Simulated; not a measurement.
Reactions of `C[O][Hf]([OH])([Cl])[Cl]`.

Isolated molecules relaxed with PBE0-D4/def2-TZVP; ΔE leaves out vibrations. CBS: MP2 limit from def2 TZ/QZ plus the TZ coupled-cluster correction, frozen cores. DFT in def2-TZVPP. def2 core potentials past Kr. For Ga, Hf, In, Se outer-core shells are correlated without core-valence functions, which leaves a few kJ/mol of doubt a bond. Scalar relativity is left out up to krypton. One conformer a species, not always the lowest.

```csv
reaction,ωB97X-V (kJ/mol),HF/CBS(def2) (kJ/mol),MP2/CBS(def2) (kJ/mol)
`C[O][Hf]([OH])([Cl])[Cl]` + `[SiH3][AlH][SH]` → `C[O][Hf]([SH])([Cl])[Cl]` + `[OH][AlH][SiH3]`,28,29,19
`C[O][Hf]([OH])([Cl])[Cl]` + `C[SiH](Cl)[SiH2]O` → `C[O][Hf]([Cl])([Cl])[Cl]` + `C[SiH](O)[SiH2]O`,-11,-21,-13
`C[O][Hf]([OH])([Cl])[Cl]` + `[OH][In]([Cl])[Cl]` → `C[O][In]([Cl])[Cl]` + `[OH][Hf]([OH])([Cl])[Cl]`,17,19,18
`C[O][Hf]([OH])([Cl])[Cl]` + `CC[N](C)[InH][Cl]` → `CC[N](C)[Hf]([OH])([Cl])[O]C` + `[Cl][InH][Cl]`,-7,-5,3
`C[O][Hf]([OH])([Cl])[Cl]` + `Cl[SiH2][SeH]` → `[OH][Hf]([Cl])([Cl])[SeH]` + `CO[SiH2]Cl`,7,-4,-1
`C[O][Hf]([OH])([Cl])[Cl]` + `[OH][GaH2]` → `C[O][GaH2]` + `[OH][Hf]([OH])([Cl])[Cl]`,14,16,17
`C[O][Hf]([OH])([Cl])[Cl]` + `CNBO` → `C[NH][Hf]([OH])([Cl])[Cl]` + `COBO`,59,62,57
```

Q: Give the CCSD(T)/CBS values in the same order. (Best estimate.)

A: Computed: 22, -14, 17, 0, 0, 15, 56 kJ/mol.

Largest T1 diagnostic: 0.015, for `C[O][GaH2]`.

Wall-clock times of runs on species here: PBE0-D4/def2-TZVP vibrational analysis (14 runs), 38 s to 2.7 min each. They ran on 2 to 4 threads of various AMD EPYC and Arm Neoverse processors (where recorded), plus one NVIDIA H100 GPU for 2 of the runs. Some shared hosts and GPUs; development build.
